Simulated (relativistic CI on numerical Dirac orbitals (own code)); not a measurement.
Calculated at this level of theory: Dirac-Coulomb-Breit CI, separate exchange-only KLI orbitals for each configuration, a model potential for QED, unscaled Slater integrals (own radial code, finite nucleus).

The strongest absorption lines from the ground level of an ion, among the configurations computed and to levels below about 291 eV (vacuum wavelength in nm, gf): 4.4757 (1.3), 4.4927 (15), 4.5018 (20), 4.5035 (5.7), 4.5180 (3.8), 5.5936 (1.6), 5.7126 (1.5), 5.7163 (0.67).

Q: Which ion is it?
A. Cn XXXVIII
B. Cn XL
C. Mt XXXVII
D. Sg XXXIV

A: B. Cn XL has 73 electrons and the ground level 5s²5p⁶5d⁵ ²D5/2; the strongest line goes to 5s²5p⁶5d⁴5f ²F°7/2. The pattern of lines fixes the number of electrons, and along that sequence the line energies rise steadily with the charge (about as its square where n changes within one kind of shell, about linearly where n is kept but much faster in heavy ions where fine structure, which grows about as Z⁴, sets the gap, and irregularly where shells cross), which fixes Z. Configurations outside the model, such as inner-shell arrays, can give stronger lines. At this charge energies of transitions that change n are usually good to better than 1 %, and those within a shell (Δn = 0) to a few per cent. Terms inside the open d or f shell come out 10 to 20 % too wide with unscaled integrals.

LS names give the leading component of a level, which can be under half, so a name can repeat, a term be missing and a line seem to break the LS rules.

The run behind this took 1.3 s of wall time on one thread of Arm Neoverse V2. The host was shared with other jobs, which can slow a run.
